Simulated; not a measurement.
The numbers below are computed, except where a source is named.
Species: the thorium ion Th+. Configuration: [Rn] 7s2 7d1 (not the ground configuration).

Code: a radial shooting solver on a logarithmic mesh with Libxc functionals. Model: scalar-relativistic Kohn-Sham, r2SCAN, spin-polarised, spherical densities, finite nucleus; open shells are filled with parallel spins first (spin-orbit coupling, left out, can overturn this in heavy ions); meta-GGA in the generalised Kohn-Sham scheme; Fermi nuclear charge, rms radius 5.7848 fm.

Energy parts (hartree):
| part | energy |
|---|---|
| total | -26436.0792 |
| kinetic | 30783.1904 |
| electron-nucleus | -66597.6160 |
| Hartree | 9831.6752 |
| exchange-correlation | -453.3288 |

Orbitals (lengths in bohr, moments of r in powers of bohr; r(max) is where P^2 peaks):
| orbital | occ. | eigenvalue (hartree) | <r^4> | r(max) | <r^2> |
|---|---|---|---|---|---|
| 1s down | 1 | -4044.232 | 2.204e-07 | 0.008451 | 0.0002786 |
| 1s up | 1 | -4044.232 | 2.204e-07 | 0.008451 | 0.0002786 |
| 2s up | 1 | -751.6594 | 0.00003049 | 0.04994 | 0.004173 |
| 2s down | 1 | -751.6592 | 0.00003049 | 0.04994 | 0.004173 |
| 2p up | 3 | -629.3918 | 0.00002718 | 0.04243 | 0.003690 |
| 2p down | 3 | -629.3917 | 0.00002718 | 0.04243 | 0.003690 |
| 3s up | 1 | -189.2725 | 0.001075 | 0.1411 | 0.02669 |
| 3s down | 1 | -189.2725 | 0.001075 | 0.1411 | 0.02669 |
| 3p up | 3 | -155.0023 | 0.001264 | 0.1433 | 0.02841 |
| 3p down | 3 | -155.0023 | 0.001264 | 0.1433 | 0.02841 |
| 3d up | 5 | -124.1029 | 0.0009765 | 0.1172 | 0.02365 |
| 3d down | 5 | -124.1029 | 0.0009765 | 0.1172 | 0.02365 |
| 4s up | 1 | -48.24711 | 0.02202 | 0.3149 | 0.1240 |
| 4s down | 1 | -48.24703 | 0.02202 | 0.3149 | 0.1240 |
| 4p up | 3 | -36.99885 | 0.03026 | 0.3353 | 0.1439 |
| 4p down | 3 | -36.99879 | 0.03026 | 0.3353 | 0.1439 |
| 4d up | 5 | -25.24590 | 0.03857 | 0.3389 | 0.1580 |
| 4d down | 5 | -25.24582 | 0.03857 | 0.3389 | 0.1580 |
| 4f up | 7 | -12.68394 | 0.04696 | 0.2969 | 0.1611 |
| 4f down | 7 | -12.68383 | 0.04696 | 0.2969 | 0.1611 |
| 5s up | 1 | -11.02154 | 0.4188 | 0.6608 | 0.5461 |
| 5s down | 1 | -11.02117 | 0.4188 | 0.6608 | 0.5461 |
| 5p up | 3 | -7.59870 | 0.6859 | 0.7324 | 0.6920 |
| 5p down | 3 | -7.59840 | 0.6860 | 0.7324 | 0.6920 |
| 5d up | 5 | -3.86031 | 1.461 | 0.8331 | 0.9798 |
| 5d down | 5 | -3.86010 | 1.460 | 0.8331 | 0.9798 |
| 6s up | 1 | -2.17076 | 9.779 | 1.415 | 2.623 |
| 6s down | 1 | -2.16963 | 9.767 | 1.415 | 2.620 |
| 6p up | 3 | -1.31392 | 21.15 | 1.667 | 3.807 |
| 6p down | 3 | -1.31115 | 21.34 | 1.666 | 3.810 |
| 6d up | 0 | -0.47240 | 110.4 | 2.268 | 8.301 |
| 7s down | 1 | -0.46779 | 278.7 | 3.275 | 14.07 |
| 6d down | 0 | -0.46720 | 108.0 | 2.266 | 8.234 |
| 7s up | 1 | -0.46150 | 294.6 | 3.271 | 14.34 |
| 7p up | 0 | -0.28654 | 829.3 | 4.133 | 23.91 |
| 7p down | 0 | -0.27271 | 562.8 | 3.933 | 20.09 |
| 7d up | 1 | -0.13361 | 4908 | 6.702 | 58.94 |

The highest occupied level is 7d up at -3.636 eV. The configuration is held as typed, so some empty levels lie below it. Spin moment in Bohr magnetons: 1.

The run behind this needed 0.32 s (wall time) on one thread (processor not recorded).
